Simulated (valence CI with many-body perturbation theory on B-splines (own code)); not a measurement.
**E1 line list for Ra82+**

Level of theory: valence CI with perturbative core correlation (CI+MBPT): four valence electrons over a frozen Dirac-Fock core [He], a basis of 11 s, 11 p, 10 d, 8 f, 5 g, 2 h functions for each j, with the one-electron correlation potential Σ1, the two-electron term Σ2, the three-electron term Σ3, Breit, model QED; selected CI, second order for the rest, scaled by the run's own slope (own B-spline code, finite nucleus).

The last digits are not significant, and no measured levels were compared; by estimate large intervals hold to a few tenths of a per cent, small ones and those within an open d or f shell to about a per cent. Among the levels kept, up to 1100 cm⁻¹ of a level comes from second order outside the variational space, and about a tenth of that is noise between levels of different J, which matters for small intervals.

Lines 151 to 200 of 600 in falling wavelength, among levels below 1690.2 Ry, chosen from the strongest by gf and those to the six lowest levels. Wavelengths and rates use the calculated energies. Electric multipoles are in the length gauge, E1 and E2 with the static RPA response of the core. Weak lines are less certain than strong ones. Lines between different terms over intervals too small for the method are left out, as are lines whose strength nearly cancels. The highest levels of a list are the least certain.

Levels are named by their leading jj configuration (3d3/2^4 stands for four electrons in 3d with j = 3/2), which in mixed levels can hold well under half, so a name can repeat and another be missing. Letters in brackets count levels of one name in rising energy.

| λ vac (nm) | Upper | Lower | A (s⁻¹) | S (a.u.) |
| --- | --- | --- | --- | --- |
| 1.139 | (2s 2p1/2 2p3/2 3p3/2) J=2 [d] | (2s 2p1/2 2p3/2 3s) J=2 [c] | 3.41e+12 | 1.25e-02 |
| 1.137 | (2s^2 2p1/2 3p3/2) J=2 | (2s^2 2p1/2 3s) J=1 | 8.84e+12 | 3.21e-02 |
| 1.137 | (2s 2p1/2 2p3/2 3p3/2) J=1 [a] | (2s 2p1/2 2p3/2 3s) J=2 [a] | 1.58e+12 | 3.44e-03 |
| 1.136 | (2s^2 2p1/2 3p3/2) J=1 | (2s^2 2p1/2 3s) J=1 | 3.07e+12 | 6.67e-03 |
| 1.135 | (2s 2p1/2 2p3/2 3p3/2) J=1 [c] | (2s 2p1/2 2p3/2 3s) J=1 [c] | 3.77e+12 | 8.16e-03 |
| 1.135 | (2s 2p1/2 2p3/2 3p3/2) J=0 [a] | (2s 2p1/2 2p3/2 3s) J=1 [a] | 7.74e+12 | 5.58e-03 |
| 1.133 | (2p1/2^2 2p3/2 3p3/2) J=2 | (2p1/2^2 2p3/2 3s) J=1 | 4.36e+12 | 1.56e-02 |
| 1.132 | (2s^2 2p1/2 3p3/2) J=1 | (2s^2 2p1/2 3s) J=0 | 6.08e+12 | 1.31e-02 |
| 1.131 | (2s 2p1/2 2p3/2 3p3/2) J=2 [b] | (2s 2p1/2 2p3/2 3s) J=3 | 1.76e+12 | 6.27e-03 |
| 1.130 | (2s 2p1/2 2p3/2 3p3/2) J=0 [b] | (2s 2p1/2 2p3/2 3s) J=1 [b] | 6.88e+12 | 4.90e-03 |
| 1.128 | (2s 2p1/2^2 3p3/2) J=2 | (2s 2p1/2^2 3s) J=1 | 8.24e+12 | 2.92e-02 |
| 1.126 | (2s 2p1/2 2p3/2 3p3/2) J=2 [d] | (2s 2p1/2 2p3/2 3s) J=1 [b] | 5.26e+12 | 1.86e-02 |
| 1.126 | (2s^2 2p3/2 3d5/2) J=4 | (2s 2p1/2 2p3/2 3s) J=3 | 1.65e+12 | 1.05e-02 |
| 1.124 | (2s^2 2p3/2 3p3/2) J=2 | (2s^2 2p3/2 3s) J=1 | 4.76e+12 | 1.67e-02 |
| 1.124 | (2s 2p1/2 2p3/2 3p3/2) J=1 [c] | (2s 2p1/2 2p3/2 3s) J=0 | 4.16e+12 | 8.75e-03 |
| 1.123 | (2s 2p1/2^2 3p3/2) J=1 | (2s 2p1/2^2 3s) J=1 | 3.17e+12 | 6.65e-03 |
| 1.120 | (2p1/2^2 2p3/2 3p3/2) J=2 | (2p1/2^2 2p3/2 3s) J=2 | 4.35e+12 | 1.51e-02 |
| 1.118 | (2s 2p1/2 2p3/2 3p3/2) J=2 [a] | (2s 2p1/2 2p3/2 3s) J=2 [a] | 3.67e+12 | 1.27e-02 |
| 1.117 | (2s 2p1/2 2p3/2 3p3/2) J=3 [b] | (2s 2p1/2 2p3/2 3s) J=3 | 4.61e+12 | 2.22e-02 |
| 1.116 | (2s 2p1/2 2p3/2 3p3/2) J=1 [d] | (2s 2p1/2 2p3/2 3s) J=1 [b] | 5.64e+12 | 1.16e-02 |
| 1.116 | (2s 2p1/2 2p3/2 3p3/2) J=1 [d] | (2s 2p1/2 2p3/2 3s) J=0 | 1.49e+12 | 3.06e-03 |
| 1.113 | (2s^2 2p3/2 3p3/2) J=2 | (2s^2 2p3/2 3s) J=2 | 4.72e+12 | 1.61e-02 |
| 1.104 | (2s 2p1/2 2p3/2 3d3/2) J=1 [b] | (2s 2p1/2 2p3/2 3p1/2) J=2 [a] | 1.06e+12 | 2.11e-03 |
| 1.099 | (2p1/2^2 2p3/2 3p3/2) J=0 | (2p1/2^2 2p3/2 3s) J=1 | 9.77e+12 | 6.40e-03 |
| 1.097 | (2s^2 2p3/2 3d5/2) J=3 | (2s 2p1/2 2p3/2 3s) J=3 | 5.13e+11 | 2.34e-03 |
| 1.090 | (2s 2p1/2 2p3/2 3p3/2) J=2 [b] | (2s 2p1/2 2p3/2 3s) J=2 [a] | 1.15e+12 | 3.66e-03 |
| 1.090 | (2s^2 2p3/2 3p3/2) J=0 | (2s^2 2p3/2 3s) J=1 | 1.04e+13 | 6.65e-03 |
| 1.076 | (2s 2p1/2 2p3/2 3p3/2) J=3 [c] | (2s 2p1/2 2p3/2 3s) J=2 [b] | 1.14e+12 | 4.89e-03 |
| 1.047 | (2s 2p1/2 2p3/2 3p3/2) J=1 [d] | (2s 2p1/2 2p3/2 3s) J=2 [b] | 1.72e+12 | 2.92e-03 |
| 0.4513 | (2s^2 2p3/2^2) J=2 | (2s 2p1/2^2 2p3/2) J=1 | 1.90e+11 | 4.32e-05 |
| 0.4383 | (2s^2 2p3/2^2) J=0 | (2s 2p1/2^2 2p3/2) J=1 | 4.29e+11 | 1.78e-05 |
| 0.4336 | (2s^2 2p3/2^2) J=2 | (2s 2p1/2^2 2p3/2) J=2 | 2.11e+11 | 4.24e-05 |
| 0.3478 | (2s 2p1/2 2p3/2^2) J=2 [a] | (2s^2 2p1/2 2p3/2) J=2 | 2.17e+11 | 2.25e-05 |
| 0.3471 | (2s 2p3/2^2 3s) J=3 | (2s^2 2p3/2 3s) J=2 | 1.72e+13 | 2.49e-03 |
| 0.3464 | (2s 2p3/2^2 3p1/2) J=3 | (2s^2 2p3/2 3p1/2) J=2 | 1.66e+13 | 2.38e-03 |
| 0.3463 | (2s 2p3/2^2 3p1/2) J=2 [a] | (2s^2 2p3/2 3p1/2) J=1 | 1.49e+13 | 1.52e-03 |
| 0.3461 | (2s 2p1/2 2p3/2^2) J=2 [a] | (2s^2 2p1/2 2p3/2) J=1 | 1.76e+13 | 1.80e-03 |
| 0.3446 | (2s 2p3/2^2 3s) J=2 [a] | (2s^2 2p3/2 3s) J=1 | 1.04e+13 | 1.05e-03 |
| 0.3435 | (2s 2p3/2^2 3s) J=2 [a] | (2s^2 2p3/2 3s) J=2 | 9.03e+12 | 9.03e-04 |
| 0.3433 | (2s 2p1/2 2p3/2^2) J=3 | (2s^2 2p1/2 2p3/2) J=2 | 1.70e+13 | 2.37e-03 |
| 0.3389 | (2s 2p3/2^3) J=2 | (2s^2 2p3/2^2) J=2 | 5.47e+13 | 5.25e-03 |
| 0.3389 | (2p1/2 2p3/2^3) J=1 | (2s 2p1/2 2p3/2^2) J=1 [b] | 1.84e+13 | 1.06e-03 |
| 0.3384 | (2p1/2^2 2p3/2^2) J=2 | (2s 2p1/2^2 2p3/2) J=1 | 5.20e+13 | 4.97e-03 |
| 0.3383 | (2p1/2 2p3/2^3) J=1 | (2s 2p1/2 2p3/2^2) J=2 [b] | 1.51e+13 | 8.66e-04 |
| 0.3377 | (2p1/2 2p3/2^3) J=1 | (2s 2p1/2 2p3/2^2) J=1 [a] | 8.10e+13 | 4.62e-03 |
| 0.3373 | (2p1/2 2p3/2^3) J=2 | (2s 2p1/2 2p3/2^2) J=1 [b] | 2.08e+13 | 1.97e-03 |
| 0.3367 | (2p1/2 2p3/2^3) J=2 | (2s 2p1/2 2p3/2^2) J=2 [b] | 1.00e+14 | 9.43e-03 |
| 0.3366 | (2p1/2^2 2p3/2 3s) J=1 | (2s 2p1/2^2 3s) J=0 | 3.77e+13 | 2.13e-03 |
| 0.3364 | (2s 2p1/2 2p3/2 3p3/2) J=2 [c] | (2s^2 2p1/2 3p3/2) J=1 | 6.71e+13 | 6.31e-03 |
| 0.3364 | (2s 2p1/2 2p3/2 3d5/2) J=3 [c] | (2s^2 2p1/2 3d5/2) J=2 | 6.23e+13 | 8.20e-03 |

Time and hardware: the run behind this took 90 s on one thread of Arm Neoverse V2. The host was shared with other jobs.
